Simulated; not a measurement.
Results of a calculation; reference values are marked as such.
Nd XXIV, 37 electrons, occupied as [Kr] 4d1.

Code: a radial shooting solver on a logarithmic mesh with Libxc functionals. Model: Dirac Kohn-Sham, PBE, spin-unpolarised, spherical densities, point nucleus; open shells are shared between the two j in proportion to 2j + 1.

Energy parts (hartree):
part                       energy
total                  -9397.9134
kinetic                10155.7913
electron-nucleus      -22011.5800
Hartree                 2655.7815
exchange-correlation    -197.9062

Orbitals (lengths in bohr, moments of r in powers of bohr):
orbital  occ.  eigenvalue (hartree)      <r^2>      <r^4>  small-component weight
1s1/2       2             -1618.961  0.0007598  1.526e-06                4.95e-02
2s1/2       2             -282.9996    0.01195  0.0002470                1.08e-02
2p1/2       2             -269.1374   0.008737  0.0001545                1.09e-02
2p3/2       4             -250.0077   0.009984  0.0001957                1.02e-02
3s1/2       2             -80.26568    0.07967   0.009565                3.41e-03
3p1/2       2             -74.38691    0.07456   0.008767                3.35e-03
3p3/2       4             -70.49574    0.08159    0.01042                3.16e-03
3d3/2       4             -60.36380    0.06558   0.007627                3.04e-03
3d5/2       6             -59.51471    0.06753   0.008044                2.99e-03
4s1/2       2             -32.89831     0.3539     0.1751                1.27e-03
4p1/2       2             -30.55560     0.3619     0.1863                1.22e-03
4p3/2       4             -29.49726     0.3868     0.2120                1.17e-03
4d3/2     0.4             -25.61209     0.3969     0.2321                1.06e-03
4d5/2     0.6             -25.39395     0.4043     0.2404                1.05e-03

The highest occupied level is 4d5/2 at -691.00 eV. The density falls to 0.001 e/bohr^3 at r = 1.44 bohr. Summed over all electrons, <r^2> = 4.765 bohr^2, which gives a Langevin (diamagnetic) susceptibility term of -3.77 x 10^-6 cm^3/mol.

Run time: the calculation behind this took 0.1 s on one thread (processor not recorded).
